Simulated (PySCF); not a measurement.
EPR parameters of C4H10NO2Si

C4H10NO2Si (doublet state).
Structure used (GFN2-xTB), in Å, numbered top down from 1:
```xyz
18
C4H10NO2Si angstrom
C     -1.577   -2.275   -0.781
N     -0.724   -1.678   -0.083
C     -0.770   -0.267    0.125
O     -1.783    0.351   -0.602
C     -1.931    1.722   -0.306
O      0.446    0.269   -0.200
Si     1.903   -0.182    0.419
C      3.115    0.573   -0.825
H     -2.425   -1.798   -1.266
H     -1.453   -3.342   -0.903
H     -0.948   -0.122    1.217
H     -1.030    2.281   -0.574
H     -2.775    2.068   -0.899
H     -2.139    1.864    0.762
H      1.987   -1.623    0.620
H      4.137    0.378   -0.520
H      2.990    1.648   -0.915
H      2.968    0.139   -1.812
```

The hyperfine couplings belong to this conformer and change with its torsions.

Identity: `C=N[C@H](OC)O[SiH]C` [radical].

Computed, not measured: UKS B3LYP, pcH-1 on C H N O Si, non-relativistic, mean-field spin-orbit, GIAO in PySCF 2.14.0. Geometry: GFN2-xTB, one conformer, isolated molecule. A GFN2-xTB geometry isn't a minimum of the functional, and hyperfine couplings can be far from their values at a DFT geometry, by a factor of two or more for some ions and for spin on atoms past the first row. No stability test was run, so a lower SCF solution isn't excluded.

- g1, g2, g3: 2.00189, 2.00217, 2.00403
- g_iso: 2.00270
- Form of g: close to axial: the two nearest values differ by 13 % of g3 − g1
- ⟨S²⟩: 0.7512 (exact 0.7500)
- HOMO–LUMO gap, α and β orbitals: 4.33, 5.30 eV
- Total energy: -653.12705 Eh

Hyperfine couplings atom by atom, in MHz; T1 to T3 are the principal values of the dipolar part:

| atom | isotope | a_iso | of which spin–orbit | T1 | T2 | T3 | Mulliken spin population |
| --- | --- | --- | --- | --- | --- | --- | --- |
| C1 | 13C | -0.4 | 0.0 | -0.4 | -0.2 | 0.5 | 0.00 |
| N2 | 14N | -0.3 | 0.0 | -0.4 | 0.0 | 0.4 | 0.00 |
| C3 | 13C | -2.6 | 0.0 | -1.0 | -0.4 | 1.4 | -0.01 |
| O4 | 17O | -0.2 | 0.0 | -0.7 | 0.2 | 0.5 | 0.00 |
| C5 | 13C | -0.1 | 0.0 | -0.3 | -0.2 | 0.5 | 0.00 |
| O6 | 17O | -22.6 | -0.1 | -32.0 | 15.5 | 16.5 | 0.06 |
| Si7 | 29Si | -512.6 | 1.0 | -152.7 | 75.3 | 77.4 | 0.85 |
| C8 | 13C | 41.7 | 0.0 | -5.2 | -4.7 | 9.9 | 0.02 |
| H9 | 1H | 0.7 | 0.0 | -0.6 | -0.6 | 1.1 | 0.00 |
| H10 | 1H | 0.8 | 0.0 | -0.6 | -0.6 | 1.2 | 0.00 |
| H11 | 1H | 3.9 | 0.0 | -3.0 | -2.2 | 5.2 | 0.01 |
| H12 | 1H | 0.4 | 0.0 | -1.3 | -1.1 | 2.4 | 0.00 |
| H13 | 1H | 0.0 | 0.0 | -0.5 | -0.5 | 1.0 | 0.00 |
| H14 | 1H | 0.3 | 0.0 | -0.9 | -0.8 | 1.7 | 0.00 |
| H15 | 1H | 128.9 | 0.0 | -8.5 | 0.6 | 7.9 | 0.05 |
| H16 | 1H | -3.2 | 0.0 | -4.4 | -2.3 | 6.7 | 0.00 |
| H17 | 1H | 3.3 | 0.0 | -4.6 | -2.8 | 7.4 | 0.00 |
| H18 | 1H | 48.9 | 0.0 | -4.2 | 0.0 | 4.2 | 0.02 |

The largest Mulliken spin population is on Si7 (+0.85). The angles at Si7 add up to 330.7°, so it is pyramidal.

Under fast tumbling the dipolar parts average out, and these isotropic splittings remain: 1 × 1H (H15, I = 1/2, 2 lines) with 4.60 mT, 3 × 1H (H16/H17/H18, I = 1/2, 4 lines) with 0.58 mT and 1 × 1H (H11, I = 1/2, 2 lines) with 0.14 mT.

Class means assume fast exchange of nuclei equivalent by connectivity; if that motion is slow, each nucleus keeps its own coupling. The three 1H nuclei of mean +16.4 MHz run from -3.2 to 48.9 MHz in the frozen geometry.

The 13C coupling of C8 (41.7 MHz) shows only in satellite lines or after enrichment, since that isotope makes up about 1.07 % of natural carbon.

The 29Si coupling of Si7 (-512.6 MHz) shows only in satellite lines or after enrichment, since that isotope makes up about 4.7 % of natural silicon.

Time and hardware: the PySCF run behind this (18 atoms in its input) took 1.7 min of wall time on one thread of Arm Neoverse V2, with a peak memory of 1 GiB. The host was shared, so the time is rough.
